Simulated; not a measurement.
A set of 12 reactions (hydrogenolysis), with CCSD(T)/CBS values in kJ/mol:

```
                                                 reaction      ΔE
               `FC[Si]1(F)CC1` + H₂ → `FC[SiH]1CC1` + H–F   103.5
                 `C[Si](N)(O)S` + H₂ → `C[SiH](N)S` + H₂O    90.0
                    `CO/C=C(/N)O` + H₂ → `CO/C=C/N` + H₂O   -69.2
         `OBS[CH](F)[AlH2]` + H₂ → `F[CH2][AlH2]` + `OBS`   -43.8
     `[CH3][AlH][CH](F)S` + H₂ → `[CH3][AlH][CH2]S` + H–F  -125.0
                 `C[Si](O)(O)S` + H₂ → `C[SiH](O)O` + H₂S    50.8
 `[F][GaH][CH2][GaH2]` + H₂ → `[CH3][GaH2]` + `[F][GaH2]`    22.5
                      `CCC#CCCCC` + H₂ → `C#CCC` + `CCCC`   -39.8
                            `C=CBCI` + H₂ → `BC=C` + `CI`    10.4
  `[BH2][Ga]([CH3])[BH]O` + H₂ → `[BH2][GaH][CH3]` + `BO`   -46.6
`[OH][Ge]([F])([F])[SH]` + H₂ → `[OH][GeH]([F])[F]` + H₂S    24.2
                        `FCOC(F)CF` + H₂ → `FCCOCF` + H–F   -72.3
```

Isolated molecules relaxed with PBE0-D4/def2-TZVP; ΔE leaves out vibrations. CCSD(T)/CBS is the MP2 limit (def2-TZVPP, def2-QZVPP) plus CCSD(T) − MP2 in def2-TZVPP, frozen cores. This one scheme is used for every species. Double bonds are as drawn, so ΔE can hold a change between cis and trans. Functionals use def2-TZVPP. B3LYP here is the variant with VWN-RPA as its local correlation; programs differ in this. Elements past krypton have def2 core potentials. For Ga, Ge, I outer-core shells are correlated without core-valence functions, which leaves a few kJ/mol of doubt a bond. Scalar relativity is left out up to krypton. One conformer a species, not always the lowest. Close contacts that the SMILES don't draw, and that count in the energies: Al···S 2.52 Å in `OBS[CH](F)[AlH2]`; S···Al 2.59 Å in `[CH3][AlH][CH](F)S`; S···Al 2.50 Å in `[CH3][AlH][CH2]S`; Ga···F 2.19 Å in `[F][GaH][CH2][GaH2]`.

(1) Give the mean, mean absolute and largest difference (level minus CCSD(T)/CBS, kJ/mol) for: r2SCAN-D4, ωB97X-V, B2PLYP, PBE, r2SCAN, PBE0, B3LYP, SCS-MP2/def2-TZVPP, CCSD/def2-TZVPP, HF/def2-QZVPP, MP2/def2-QZVPP, SCS-MP2/def2-QZVPP, HF/CBS(def2), MP2/CBS(def2). (Estimate.)

The largest T1 diagnostic in the set is 0.014, for `[F][GaH2]` (customary mark 0.02).

CCSD(T)/CBS is a level of theory with its own doubt, and the functionals carry their triple-zeta basis error, so these figures describe this set and don't rank the functionals.

Results:

(1) Computed: 
```
             level   mean  mean absolute  largest
         r2SCAN-D4    8.1            8.2     17.2
           ωB97X-V    0.9            7.3     14.3
            B2PLYP   -3.2            7.2    -13.9
               PBE    1.4            6.5     19.0
            r2SCAN    6.6            7.1     16.8
              PBE0   -3.2            6.4    -15.4
             B3LYP   -7.0           12.1    -25.0
SCS-MP2/def2-TZVPP   -1.5            3.7     -8.1
   CCSD/def2-TZVPP   -5.7            6.2    -14.5
     HF/def2-QZVPP  -20.6           22.9    -50.2
    MP2/def2-QZVPP    3.1            5.0      8.4
SCS-MP2/def2-QZVPP   -1.7            3.0     -7.4
      HF/CBS(def2)  -20.7           23.0    -50.6
     MP2/CBS(def2)    3.5            5.6      9.2
```

Wall-clock times of runs on species here (2 to 22 atoms): PBE0-D4/def2-TZVPP single point (33 runs), 0.05 to 5.5 s each on 2 to 4 threads, plus one NVIDIA H100 GPU for one of the runs; r2SCAN-D4/def2-TZVPP single point (33 runs), 0.2 to 8.5 s each on 2 to 4 threads, plus one NVIDIA H100 GPU for one of the runs; CCSD(T)/def2-QZVPP single point (8 runs), 0.15 to 63 s each on 2 to 4 threads, plus one NVIDIA H100 GPU for 2 of the runs; MP2/def2-QZVPP single point (25 runs), 3.5 to 34 s each on 2 to 4 threads, plus one NVIDIA H100 GPU for 2 of the runs; CCSD(T)/def2-TZVPP single point (33 runs), 0.1 s to 8 min each on 2 to 4 threads, plus one NVIDIA H100 GPU for 4 of the runs; PBE0-D4/def2-TZVP vibrational analysis (30 runs), 0.15 s to 3.6 min each on 2 to 4 threads. They ran on various AMD EPYC, Arm Neoverse and Intel Xeon processors (where recorded). Some hosts and some GPUs were shared, and the program was a development build.
